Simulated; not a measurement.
Species: H8O6Ti (charge +2), charge 2, multiplicity 1, gas phase. Level: PBE-D3(BJ)/def2-TZVP // PBE-D3(BJ)/def2-SVP. The multiplicity was assumed; other spin states weren't computed. 1 Ha = 27.2114 eV.

Relaxed geometry of the parent:
```xyz
15

Ti    -0.0001    -0.0010     0.3074
O      0.7074    -0.0201     1.9433
O     -0.7085     0.0064     1.9429
O      2.0553    -0.0358    -0.2601
H      2.4738    -0.0408    -1.1491
H      2.7845    -0.0513     0.4006
O     -2.0551     0.0378    -0.2610
H     -2.4733     0.0489    -1.1500
H     -2.7847     0.0476     0.3995
O      0.0344     1.9459    -0.3532
H      0.8361     2.5168    -0.3547
H     -0.7469     2.5445    -0.3537
O     -0.0341    -1.9432    -0.3671
H      0.7471    -2.5417    -0.3716
H     -0.8359    -2.5139    -0.3730
```

```csv
state (all at the geometry of the parent),total energy (Ha)
"parent, N electrons",-1304.64784
N − 1 electrons,-1303.95852
N + 1 electrons,-1304.98355
```

The Kohn–Sham HOMO–LUMO gap of the parent is 2.58 eV, and the atom farthest from the centroid lies 2.8 Å from it.

Task: Work out the vertical ionisation energy, the vertical electron affinity and the fundamental gap. Read what the fundamental gap exceeds the Kohn–Sham gap by as a charging energy e²/C, and give C and the radius of a conducting sphere of that capacitance.

Result: IE = E(N − 1) − E(N) = 0.68932 Ha = 18.76 eV. EA = E(N) − E(N + 1) = 0.33571 Ha = 9.14 eV. Both are measured against an electron at rest far away. Fundamental gap IE − EA = 9.62 eV. Charging energy U = 9.62 − 2.58 = 7.04 eV. C = e²/U = 0.1602 aF·eV / 7.04 eV = 0.023 aF. A sphere has C = 4πε₀R, so R = 14.40 eV·Å / U = 2.0 Å, against 2.8 Å to the farthest nucleus. The reading is a model: it holds as far as a semilocal functional adds the electron as a classical charge, and a dielectric around the species lowers U.
